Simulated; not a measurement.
Isolated molecules relaxed with PBE0-D4/def2-TZVP; ΔE leaves out vibrations. CCSD(T)/CBS is the MP2 limit (def2-TZVPP, def2-QZVPP) plus CCSD(T) − MP2 in def2-TZVPP, frozen cores. This one scheme is used for every species. DFT in def2-TZVPP. B3LYP here is the variant with VWN-RPA as its local correlation; programs differ in this. HSE06 is defined as in plane-wave codes. One conformer a species, not always the lowest.

Consider the formal exchange of groups at the Si–B bond: `B[Si](O)(F)F` + `CCl` → `O[Si](F)(F)CCl` + BH₃.

```tsv
level	ΔE (kJ/mol)	difference from CCSD(T)/CBS
LDA (SPW92)	-12.6	6.2
PBE-D4	-9.4	9.4
revPBE-D4	-12.0	6.8
BLYP-D4	-14.2	4.6
r2SCAN-D4	-18.7	0.1
B97M-V	-14.6	4.2
PBE0-D4	-13.2	5.6
B3LYP-D4	-16.4	2.4
r2SCAN0-D4	-19.9	-1.1
BHLYP-D4	-19.9	-1.1
CAM-B3LYP-D4	-16.8	2.0
ωB97M-V	-22.3	-3.5
B2PLYP	-15.5	3.3
PBE-QIDH	-17.4	1.4
PBE	-5.1	13.7
BLYP	-5.4	13.4
r2SCAN	-17.5	1.3
PBE0	-9.4	9.4
B3LYP	-9.5	9.3
r2SCANh	-18.0	0.8
r2SCAN0	-18.5	0.3
HSE06	-9.6	9.2
BHLYP	-14.2	4.6
CAM-B3LYP	-12.9	5.9
LC-ωPBE	-10.7	8.1
RPA@PBE/def2-TZVPP	-20.2	-1.4
HF/def2-SVP	-10.0	8.8
MP2/def2-SVP	-17.3	1.5
CCSD/def2-SVP	-11.2	7.6
CCSD(T)/def2-SVP	-11.9	6.9
HF/def2-TZVPP	-16.0	2.8
MP2/def2-TZVPP	-24.5	-5.7
SCS-MP2/def2-TZVPP	-21.7	-2.9
CCSD/def2-TZVPP	-17.9	0.9
CCSD(T)/def2-TZVPP	-19.2	-0.4
MP2/def2-QZVPP	-24.3	-5.5
SCS-MP2/def2-QZVPP	-21.4	-2.6
HF/CBS(def2)	-16.2	2.6
MP2/CBS(def2)	-24.0	-5.2
CCSD/CBS(def2)	-17.5	1.3
CCSD(T)/CBS	-18.8	0
```

**Question.** What do rigid-rotor, harmonic-oscillator terms from PBE0-D4/def2-TZVP frequencies (298.15 K, 1 bar) make of the CCSD(T)/CBS value? (Best estimate.)

**Answer.** The program gave: ΔZPE = -7.3 kJ/mol, ΔH = -25.1 kJ/mol, ΔS = -24 J/(mol·K), ΔG = -17.8 kJ/mol.

Largest T1 diagnostic among the species: 0.012.

From PBE to PBE0 (25 % exact exchange), in def2-TZVPP and without D4, ΔE moves by −4.3 kJ/mol. The D4 term adds −6.9 kJ/mol with B3LYP and −3.8 kJ/mol with PBE0; it sums over pairs of atoms, weighted by their polarisabilities, and B3LYP, whose exchange is more repulsive, gets the larger term.

CCSD(T)/CBS has its own doubt, a few kJ/mol and more with outer-core shells, so smaller differences from it don't rank the levels.

Wall-clock times of runs on species here (4 to 9 atoms): revPBE-D4/def2-TZVPP single point (4 runs), 0.5 to 2.1 s each; BHLYP-D4/def2-TZVPP single point (4 runs), 0.4 to 3.3 s each; LC-wPBE/def2-TZVPP single point (2 runs), 2.5 to 2.6 s each; r2SCAN-D4/def2-TZVPP single point (4 runs), 0.9 to 5.5 s each; PBE0-D4/def2-TZVP relaxation (4 runs), 2 to 49 s each; PBE0-D4/def2-TZVP vibrational analysis (4 runs), 3.5 s to 2.5 min each. They ran on 2 to 4 threads of Arm Neoverse V1 or Arm Neoverse V2 (where recorded). Some hosts were shared, and the program was a development build.
